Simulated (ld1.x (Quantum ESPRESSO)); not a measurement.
# Er: excitation energies, all-electron against PAW

erbium, PAW, made with ld1.x (Quantum ESPRESSO) 7.5 (PBE, scalar-relativistic). Core [Kr] 4d10, reference 4f12 5s2 5p6 5d0 6s2 6p0. Waves: 5s (bound): rcut 1.70, rcutus 2.10 bohr; 6s (bound): rcut 1.70, rcutus 2.10 bohr; 5p (bound): rcut 2.00, rcutus 2.40 bohr; 6p (bound, empty): rcut 2.00, rcutus 2.40 bohr; 5d (bound, empty): rcut 2.00, rcutus 2.20 bohr; 5d channel at 1.6 Ry: rcut 2.00, rcutus 2.20 bohr; 4f (bound): rcut 0.75, rcutus 1.05 bohr; 4f channel at 0.4 Ry: rcut 0.75, rcutus 1.05 bohr. Local part: all-electron potential smoothed inside 1.00 bohr (lloc = -2). Core correction: a·sin(br)/r model core inside 1.10 bohr. Augmentation charge: PSQ, inside the norm-conserving radii.

Energies are relative to the spin-unpolarised reference configuration 4f12 5s2 5p6 5d0 6s2 6p0; without spin polarisation the order of configurations can differ from experiment.

Its overlap operator is not positive definite in a basis up to 400 Ry (lowest eigenvalue p -0.36), so the file is unfit for use: the generalised eigenproblem breaks down once the basis is large enough, and its test numbers describe a broken file.

| valence configuration | charge | ΔE all-electron (eV) | error AE − PS (meV) |
| --- | --- | --- | --- |
| 4f12 5s2 5p6 5d0 6s1 6p0 | +1 | 6.382 | -3.3 |
| 4f12 5s2 5p6 5d0 6s0 6p0 | +2 | 18.336 | -7.2 |
| 4f11 5s2 5p6 5d0 6s0 6p0 | +3 | 44.551 | +985 |
| 4f12 5s2 5p6 5d0 6s1.5 6p0 | +0.5 | 2.537 | -1.4 |
| 4f12 5s2 5p6 5d1 6s0 6p0 | +1 | 8.920 | -4.1 |
| 4f12 5s2 5p6 5d0 6s0 6p2 | 0 | 5.768 | +0.7 |
| 4f12 5s1 5p6 5d0 6s2 6p0 | +1 | 57.871 | +37 |

These tests converged, but a pseudo level misses the all-electron one widely, so the file describes the atom poorly there or has found another state: 4f11 5s2 5p6 5d0 6s0 6p0: 4f by 2.5 eV.

Note: ghost state, extra bound levels that the all-electron valence spectrum of the same l lacks: s at -32.6 eV (p not tested). A true bound ghost makes a file unfit for plane-wave use.

Run time: the calculation behind this needed 2.9 s of wall time on one thread (processor not recorded).
